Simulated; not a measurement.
**A series of barriers**

1,2-elimination: in every member these bonds form or tighten: C–H; these break or loosen: Al–C, H–N. Only the spectator groups change.

Gas-phase electronic energies, without zero-point energy, by CCSD(T) at an estimated basis limit (MP2 extrapolated from triple and quadruple zeta, plus CCSD(T) − MP2 in triple zeta); the program, def2-TZVPP and QZVPP, frozen cores, on PBE0-D4/def2-TZVP structures. Extrapolation: Hartree–Fock as exp(−7.88 √X), correlation as X^−2.97. All energies, in kcal/mol, count from the reactant; the end structure is reached by relaxing down from the saddle. Brackets give SMILES, or, where every atom is bracketed, only which atoms are joined. Steps whose reference was doubtful or whose search ended elsewhere are left out.

| reactants | products | saddle | end structure | saddle by PBE0-D4/TZ |
| --- | --- | --- | --- | --- |
| CH₆AlN ([CH3][AlH][NH2]) | AlNH₂ ([NH][AlH]) + CH₄ | 74.56 | 60.32 | 72.77 |
| CH₅AlClN ([CH3][Al]([NH2])[Cl]) | AlNHCl ([NH][Al][Cl]) + CH₄ | ? | 67.95 | 75.57 |
| C₂H₈AlN ([CH3][Al]([CH3])[NH2]) | CH₄AlN ([CH3][Al][NH]) + CH₄ | 73.48 | 58.75 | 71.40 |
| C₂H₈AlN ([CH3][NH][AlH][CH3]) | CH₄AlN ([CH3][N][AlH]) + CH₄ | 73.45 | 57.45 | 70.93 |

Task: What is the height of the saddle for CH₅AlClN ([CH3][Al]([NH2])[Cl])? (To be estimated.)

Result: Computed: 77.50 kcal/mol relative to the reactant, the highest of the series.

Task: How do the PBE0-D4 saddles lie against the coupled-cluster estimate?

Result: All lower, by 1.78 to 2.52 kcal/mol.

The T1 diagnostic stays at or below 0.020.

For scale, one of the runs: CCSD(T)/def2-TZVPP, 247 basis functions (an equivalent command: `dft run in.yaml --threads 4`). Time: 75 s of wall clock on 4 CPU threads; the host was shared. Peak host memory: 5 GiB.
